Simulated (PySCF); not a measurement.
**CH8BNO3Si2**

CH8BNO3Si2 is a carbene (divalent C1, bonded to 1 N + 1 O), neutral, singlet. The structure, one conformer, was relaxed in the gas phase by PBE0-D3(BJ)/def2-SVP. No frequency run checks that it is a minimum.

SMILES: OB(O)O[C]N([SiH3])[SiH3]

```xyz
16

C     0.012    0.223   -0.656
N    -0.772   -0.578    0.075
Si   -2.173   -1.321   -0.741
Si   -0.386   -0.868    1.821
O     1.002    0.687    0.110
B     1.909    1.552   -0.550
O     2.917    2.029    0.209
O     1.719    1.836   -1.849
H    -2.150   -0.922   -2.170
H    -2.075   -2.802   -0.591
H    -3.422   -0.855   -0.070
H    -0.453    0.396    2.599
H    -1.474   -1.790    2.266
H     0.930   -1.542    1.971
H     3.494    2.607   -0.300
H     0.909    1.337   -2.102
```
Atoms count from 1 in this order.

Shieldings: GIAO PBE0/pcSseg-1. Shifts are against computed references at the same level: C TMS (σ 184.4 ppm), H TMS (σ 31.27 ppm), Si TMS (σ 352.0 ppm). Core levels by delta-SCF with SCAN, pcX-2 on the ionised atom and pcseg-1 elsewhere, spin-free X2C (2p3/2 is the spin-free 2p value less a third of a first-order spin-orbit splitting); from the vacuum level, for chosen atoms.

**Question.** Give the shieldings and core levels atom by atom.

**Answer.** 
```
      atoms   bonded to  σ (ppm)  δ (ppm)  core level (eV)
         C1   1 N + 1 O   -121.6    306.0                -
         N2  1 C + 2 Si     96.1        -        1s 405.06
        Si3   1 N + 3 H    389.6    -37.6     2p3/2 107.52
        Si4   1 N + 3 H    419.2    -67.2     2p3/2 107.29
         O5   1 B + 1 C     -5.4        -        1s 539.02
         B6         3 O     79.4        -                -
         O7   1 B + 1 H    250.6        -                -
         O8   1 B + 1 H    223.3        -                -
 H9 H10 H11        1 Si    26.31     4.96                -
H12 H13 H14        1 Si    26.71     4.56                -
        H15         1 O    27.66     3.61                -
        H16         1 O    23.83     7.44                -
```

Values are those of this one static structure, with the three H of a rotating XH3 group averaged; atoms that internal rotation interchanges would show their mean in an NMR spectrum.

Core levels of C1 are left out, their hole states being strongly spin-contaminated.

**Question.** By CAM-B3LYP/def2-SVPD (TDDFT singlets, Tamm-Dancoff triplets, ionisation by delta-SCF), where does absorption start, and what does vertical ionisation take?

**Answer.** The lowest singlet lies at 4.43 eV (f 0.009), the strongest of the first 6 at 7.14 eV (f 0.246), the lowest triplet at 2.94 eV; vertical ionisation takes 8.87 eV.

Run times: 3 timed runs behind this (inputs of 16 atoms) needed 28 s to 1.7 min of wall time each, on one thread of Arm Neoverse V1. Of these: PBE0/pcSseg-1 NMR shielding, 28 s; TDDFT CAM-B3LYP/def2-SVPD, 1.7 min. The times give a sense of scale, and aren't a controlled comparison. The hosts were shared with other jobs.
